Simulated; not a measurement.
An input meant for InMe2Br (C₂H₆BrIn) (charge 0, singlet).

```yaml
crystal:
  periodic: [false, false, false]
  atoms:
    - {symbol: In, position_ang: [-0.230388, -0.393146, -0.002170]}
    - {symbol: C, position_ang: [1.898185, -0.731418, -0.001545]}
    - {symbol: H, position_ang: [2.336460, -0.341305, 0.929559]}
    - {symbol: H, position_ang: [2.364557, -0.213284, -0.852842]}
    - {symbol: H, position_ang: [2.091784, -1.809988, -0.073431]}
    - {symbol: C, position_ang: [-1.565804, 1.298609, 0.004934]}
    - {symbol: H, position_ang: [-2.601432, 0.939771, 0.073104]}
    - {symbol: H, position_ang: [-1.438327, 1.876293, -0.923120]}
    - {symbol: H, position_ang: [-1.343177, 1.954322, 0.859967]}
    - {symbol: Br, position_ang: [-1.511858, -2.579853, -0.014465]}
basis:
  gaussian: {orbitals: STO-3G}
magnetization: {spin_polarized: true, initial_magnetization: 6}
hamiltonian: {xc: {name: RPBE}, dispersion: d4}
accuracy: high
scf: {omitted_lower_state_checks: [starts]}
output: {forces: true}
```

```sh
$ dft run in.yaml --threads 4 --pin off --events-out ev --progress --plain --max-ram 3916MiB
```

Shortened log:

```
Functional definition: RPBE
1105 factors; integrals over basis functions are off by at most 1.3e-8 eV
mean field evaluation 1: about -226038.1491 eV, gradient 6.1e1 eV
mean field evaluation 2: about -226043.6894 eV, gradient 4.9e1 eV
mean field evaluation 4: about -226052.9978 eV, gradient 4.9e1 eV
mean field evaluation 8: about -226092.1919 eV, gradient 3.3e0 eV
mean field evaluation 16: about -226092.2520 eV, gradient 1.4e-3 eV
mean field -226092.25198334 eV, -8308.7370095552 hartree, gradient 9.0e-9 eV, S^2 12.001891; 0 other end points of the search recorded, 0 dependent functions left out
reference -226092.25198609 eV, -8308.7370096563 hartree; 54, 48 occupied and 7, 13 virtual orbitals, 1105 factors
Total energy: -226092.83332781 eV, -8308.7583735705 hartree
Atom 0 at    -0.230388    -0.393146    -0.002170 Å, force     2.952038     5.036260     0.028315 eV/Å
Atom 1 at     1.898185    -0.731418    -0.001545 Å, force     2.623881    -1.520445     0.055409 eV/Å
Atom 2 at     2.336460    -0.341305     0.929559 Å, force    -0.245022     0.185603     0.485579 eV/Å
Atom 3 at     2.364557    -0.213284    -0.852842 Å, force    -0.245443     0.241774    -0.483773 eV/Å
Atom 4 at     2.091784    -1.809988    -0.073431 Å, force     0.378348    -0.807164    -0.072875 eV/Å
Atom 5 at    -1.565804     1.298609     0.004934 Å, force    -2.610316     1.545675    -0.061710 eV/Å
Atom 6 at    -2.601432     0.939771     0.073104 Å, force    -0.888928    -0.065098     0.073214 eV/Å
Atom 7 at    -1.438327     1.876293    -0.923120 Å, force     0.283000    -0.118893    -0.484233 eV/Å
Atom 8 at    -1.343177     1.954322     0.859967 Å, force     0.330463    -0.098279     0.484739 eV/Å
Atom 9 at    -1.511858    -2.579853    -0.014465 Å, force    -2.578023    -4.399433    -0.024665 eV/Å
Dipole moment:    -0.180132    -0.307254    -0.001850 e Å
Checks for a lower state left out: starts
```

In this input the spin is set far too high (6 unpaired electrons typed, 0 in the singlet as meant). The calculation finished and met its thresholds. The result belongs to that input, not to the species as meant.

Timing: the run behind this (10 atoms in its input) needed 4.2 s on 4 threads of Arm Neoverse V2. The host was shared, so the time is rough. The program was a development build.
